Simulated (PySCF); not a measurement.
GaO (SMILES [O]=[Ga]), doublet, at a GFN2-xTB geometry (such geometries of metal compounds can be far from the true shape).

Here is a job for PySCF.
```python
from pyscf import gto, scf, dft

mol = gto.Mole()
mol.atom = '''
    Ga   -0.000000   -0.000000   -0.337701
    O     0.000000    0.000000    1.308590
'''
mol.basis = 'def2-tzvpd'
mol.charge = 0
mol.spin = 1
mol.verbose = 4
mol.build()

mf = dft.UKS(mol)
mf.xc = 'b3lyp'
mf = mf.density_fit(auxbasis='def2-universal-jkfit')
mf.kernel()
mf.analyze()
```

Task: Estimate the number of basis functions that DF-B3LYP/def2-TZVPD (PySCF) returns for this input.

Result: 94

Task: Give the dipole moment at the level DF-B3LYP/def2-TZVPD.

Result: 3.67 D

Task: What is the computed HOMO energy (DF-B3LYP/def2-TZVPD)?

Result: -7.86 eV

Task: Predict the <S^2> from DF-B3LYP/def2-TZVPD.

Result: 0.758

Task: Predict the total energy from DF-B3LYP/def2-TZVPD.

Result: -2000.1120 Eh

These values belong to the state on which the SCF converged, which isn't shown to be the lowest.
